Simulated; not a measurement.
Lr83+, configuration [Ar] 3d2. Method: scalar-relativistic Kohn-Sham, BLYP, spin-polarised, spherical densities, finite nucleus; open shells are filled with parallel spins first (spin-orbit coupling, left out, can overturn this in heavy ions); Fermi nuclear charge, rms radius 5.95 fm (estimated from 0.836 A^(1/3) + 0.57 fm); computed with a radial shooting solver on a logarithmic mesh with Libxc functionals.

Unscreened Slater integrals over Kohn-Sham orbitals (cm^-1). They are taken over the spin-up orbitals. Empty in this configuration: 4s.

integral,value
"F0(3d,3d)",1783000
"F2(3d,3d)",923410
"F4(3d,3d)",597860
"F0(3d,3p)",1664500
"F2(3d,3p)",797420
"G1(3d,3p)",849130
"G3(3d,3p)",570080
"F0(3d,3s)",1702100
"G2(3d,3s)",722170
"F0(3d,2p)",2252600
"F2(3d,2p)",684130
"G1(3d,2p)",649760
"G3(3d,2p)",373620
"F0(3d,4s)",1066900
"G2(3d,4s)",109990
"F0(3p,3p)",1599900
"F2(3p,3p)",792190
"F0(3p,3s)",1627000
"G1(3p,3s)",1056400
"F0(3p,2p)",2125800
"F2(3p,2p)",548350
"G0(3p,2p)",225100
"G2(3p,2p)",248190
"F0(3p,4s)",1046800
"G1(3p,4s)",114190
"F0(3s,3s)",1659800
"F0(3s,2p)",2159600
"G1(3s,2p)",234790
"F0(3s,4s)",1055100
"G0(3s,4s)",87485
"F0(2p,2p)",4356900
"F2(2p,2p)",2035300
"F0(2p,4s)",1215400
"G1(2p,4s)",70609
"F0(4s,4s)",860380

Derived for the open shells (J is the average intra-shell exchange parameter used in DFT+U). 3d: Racah B = F2/49 - 5 F4/441 = 12070 cm^-1, C = 35 F4/441 = 47450 cm^-1, C/B = 3.93, F4/F2 = 0.647, J = (F2 + F4)/14 = 108700 cm^-1.

Cost: the run behind this needed 0.13 s of wall time on one thread (processor not recorded).
